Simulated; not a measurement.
Calculated with an electronic-structure code (gas phase, PBE0-D4/def2-TZVP geometries, no zero-point term in ΔE). CBS: MP2 limit from def2 TZ/QZ plus the TZ coupled-cluster correction, frozen cores. DFT in def2-TZVPP. B3LYP here is the variant with VWN-RPA as its local correlation; programs differ in this. Each species was taken in one conformer, which may not be the lowest.

Consider the substitution at a C–Si bond: `C[Si]1(Cl)CN1` + `C=C([SiH3])S` → `C=C([SiH3])SC` + `Cl[SiH]1CN1`.

```
             level  ΔE (kJ/mol)  difference from CCSD(T)/CBS
           PBE0-D4         53.9                         -0.1
           ωB97X-V         53.6                         -0.4
           ωB97M-V         55.9                          1.9
               PBE         52.7                         -1.3
             B3LYP         55.1                          1.1
     HF/def2-TZVPP         55.9                          1.9
   CCSD/def2-TZVPP         56.9                          2.9
CCSD(T)/def2-TZVPP         55.5                          1.5
      HF/CBS(def2)         55.5                          1.5
     MP2/CBS(def2)         54.2                          0.2
       CCSD(T)/CBS         54.0                            0
```

Largest T1 diagnostic among the species: 0.012.

CCSD(T)/CBS has its own doubt, a few kJ/mol and more with outer-core shells, so smaller differences from it don't rank the levels.

Wall times of runs on species here (8 to 13 atoms): PBE0-D4/def2-TZVPP single point (4 runs), 3 to 4.2 s each; wB97X-V/def2-TZVPP single point (4 runs), 7 to 11 s each; PBE0-D4/def2-TZVP relaxation (4 runs), 29 to 37 s each; PBE0-D4/def2-TZVP vibrational analysis (3 runs), 2.3 to 2.9 min each. They ran on 2 to 4 threads of various AMD EPYC, Arm Neoverse and Intel Xeon processors. The hosts were shared, so the times are rough. The program was a development build.
